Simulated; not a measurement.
The numbers below are computed, except where a source is named.
No2+, 100 electrons, occupied as [Rn] 5f12 7s2 (not the ground configuration). Level of theory: Dirac Kohn-Sham, PBEsol, spin-unpolarised, spherical densities, point nucleus; open shells fill j = l - 1/2 first (a radial shooting solver on a logarithmic mesh with Libxc functionals).

Unscreened Slater integrals over Kohn-Sham orbitals (cm^-1). Large and small components are both included.

integral          value
F0(7s1/2,7s1/2)   68302
F0(7s1/2,5f7/2)   86058
G3(7s1/2,5f7/2)  4846.9
F0(7s1/2,5f5/2)   86276
G3(7s1/2,5f5/2)  4608.1
F0(7s1/2,6p3/2)   81803
G1(7s1/2,6p3/2)   11757
F0(5f7/2,5f7/2)  199820
F2(5f7/2,5f7/2)   99470
F4(5f7/2,5f7/2)   65159
F6(5f7/2,5f7/2)   47938
F0(5f7/2,5f5/2)  202590
F2(5f7/2,5f5/2)  100900
F4(5f7/2,5f5/2)   66134
G2(5f7/2,5f5/2)  100710
G4(5f7/2,5f5/2)   66031
G6(5f7/2,5f5/2)   48602
F0(5f7/2,6p3/2)  147420
F2(5f7/2,6p3/2)   61215
G2(5f7/2,6p3/2)   35499
G4(5f7/2,6p3/2)   26850
F0(5f5/2,5f5/2)  205490
F2(5f5/2,5f5/2)  102480
F4(5f5/2,5f5/2)   67235
F0(5f5/2,6p3/2)  148390
F2(5f5/2,6p3/2)   60401
G2(5f5/2,6p3/2)   33594
G4(5f5/2,6p3/2)   25634
F0(6p3/2,6p3/2)  127210
F2(6p3/2,6p3/2)   69632

The run behind this needed 0.25 s on one thread (processor not recorded).
